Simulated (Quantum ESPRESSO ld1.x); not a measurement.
The run below uses ld1.x (Quantum ESPRESSO 7.5).

```
 &input
    atom='Ge',
    iswitch=1,
    rel=2,
    dft='PBE',
    config='[Ar] 4s1 3d0 4p0 5s0',
    rel_dist='energy',
    verbosity='high',
    lsmall=.true.,
    prefix='ld1',
    max_out_wfc=37,
    file_charge='ld1.rho',
 /
```

It prints (banner and zero overlaps left out):

```
     Program LD1 v.7.5 starts

     --------------------------- All-electron run ----------------------------

     dirac relativistic calculation

     atomic number is 32.00
     dft =PBE   lsd =0 sic =0 latt =0  beta=0.20 tr2=1.0E-14
     Exchange-correlation= PBE
                           (   1   4   3   4   0   0   0)
     mesh =2009 r(mesh) =  99.31177 a.u. xmin = -8.00 dx = 0.00800
     1 Ry =  13.60569312 eV, c = 137.03599908

     n l j   nl                  e(Ry)          e(Ha)          e(eV)
     Spin orbit split results
     1 0 0.5 1S 1( 2.00)    -837.325337020    -418.662668510 -11392.3915796
     2 0 0.5 2S 1( 2.00)    -133.305302008     -66.652651004  -1813.7110308
     2 1 0.5 2P 1( 2.00)    -122.221221089     -61.110610545  -1662.9044273
     2 1 1.5 2P 1( 4.00)    -119.871453739     -59.935726869  -1630.9342138
     3 0 0.5 3S 1( 2.00)     -39.685929913     -19.842964956   -539.9545837
     3 1 0.5 3P 1( 2.00)     -35.986968670     -17.993484335   -489.6276521
     3 1 1.5 3P 1( 4.00)     -35.543666750     -17.771833375   -483.5962223
     4 0 0.5 4S 1( 1.00)     -17.769299433      -8.884649716   -241.7636351
     3 2 1.5 3D 1( 0.00)     -29.670795886     -14.835397943   -403.6917435
     3 2 2.5 3D 1( 0.00)     -29.587737680     -14.793868840   -402.5616791
     4 1 0.5 4P 1( 0.00)     -16.404373297      -8.202186648   -223.1928690
     4 1 1.5 4P 1( 0.00)     -16.274238411      -8.137119206   -221.4222936
     5 0 0.5 5S 1( 0.00)     -10.094500820      -5.047250410   -137.3426804
     Averaged results
     1 0     1S 1( 2.00)    -837.325337020    -418.662668510 -11392.3915796
     2 0     2S 1( 2.00)    -133.305302008     -66.652651004  -1813.7110308
     2 1     2P 1( 6.00)    -120.654709522     -60.327354761  -1641.5909516
     3 0     3S 1( 2.00)     -39.685929913     -19.842964956   -539.9545837
     3 1     3P 1( 6.00)     -35.691434056     -17.845717028   -485.6066989
     4 0     4S 1( 1.00)     -17.769299433      -8.884649716   -241.7636351
     3 2     3D 1( 0.00)     -29.620960962     -14.810480481   -403.0137049
     4 1     4P 1( 0.00)     -16.317616706      -8.158808353   -222.0124854
     5 0     5S 1( 0.00)     -10.094500820      -5.047250410   -137.3426804

     final scf error:  3.0E-17 reached in  19 iterations

     Etot =   -4033.772439 Ry,   -2016.886219 Ha,  -54882.269928 eV

     Ekin =    4125.361108 Ry,    2062.680554 Ha,   56128.397257 eV
     Encl =   -9124.436029 Ry,   -4562.218015 Ha, -124144.276533 eV
     Eh   =    1096.004916 Ry,     548.002458 Ha,   14911.906546 eV
     Exc  =    -130.702433 Ry,     -65.351217 Ha,   -1778.297197 eV

     normalization and overlap integrals

     s(1S/1S) =  1.000000  <r> =   0.0470  <r2> =    0.0030  r(max) =   0.0308
     LC norm =  0.98661136 + SC norm =  0.01338864 =  1.00000000
     s(2S/2S) =  1.000000  <r> =   0.2088  <r2> =    0.0514  r(max) =   0.1759
     LC norm =  0.99738365 + SC norm =  0.00261635 =  1.00000000
     s(2P/2P) =  1.000000  <r> =   0.1804  <r2> =    0.0399  r(max) =   0.1395
     LC norm =  0.99740438 + SC norm =  0.00259562 =  1.00000000
     s(2P/2P) =  1.000000  <r> =   0.1840  <r2> =    0.0413  r(max) =   0.1417
     LC norm =  0.99745483 + SC norm =  0.00254517 =  1.00000000
     s(3S/3S) =  1.000000  <r> =   0.5558  <r2> =    0.3519  r(max) =   0.5098
     LC norm =  0.99922020 + SC norm =  0.00077980 =  1.00000000
     s(3P/3P) =  1.000000  <r> =   0.5477  <r2> =    0.3465  r(max) =   0.4977
     LC norm =  0.99925410 + SC norm =  0.00074590 =  1.00000000
     s(3P/3P) =  1.000000  <r> =   0.5541  <r2> =    0.3545  r(max) =   0.5017
     LC norm =  0.99926505 + SC norm =  0.00073495 =  1.00000000
     s(4S/4S) =  1.000000  <r> =   1.1552  <r2> =    1.4964  r(max) =   1.1255
     LC norm =  0.99969307 + SC norm =  0.00030693 =  1.00000000
     s(3D/3D) =  1.000000  <r> =   0.5133  <r2> =    0.3087  r(max) =   0.4241
     LC norm =  0.99934368 + SC norm =  0.00065632 =  1.00000000
     s(3D/3D) =  1.000000  <r> =   0.5152  <r2> =    0.3108  r(max) =   0.4241
     LC norm =  0.99934659 + SC norm =  0.00065341 =  1.00000000
     s(4P/4P) =  1.000000  <r> =   1.1811  <r2> =    1.5738  r(max) =   1.1529
     LC norm =  0.99970844 + SC norm =  0.00029156 =  1.00000000
     s(4P/4P) =  1.000000  <r> =   1.1906  <r2> =    1.5991  r(max) =   1.1621
     LC norm =  0.99971141 + SC norm =  0.00028859 =  1.00000000
     s(5S/5S) =  1.000000  <r> =   1.9728  <r2> =    4.3492  r(max) =   2.0345
     LC norm =  0.99983265 + SC norm =  0.00016735 =  1.00000000

     LC charge = 18.94631996 + SC charge =  0.05368004 = 19.00000000

     ------------------------ End of All-electron run ------------------------
```

Run on one thread of a shared host, so times are rough (Intel(R) Xeon(R) Processor @ 2.60GHz): 0.67 s of CPU time, 0.79 s wall, 19 iterations on 2009 mesh points.
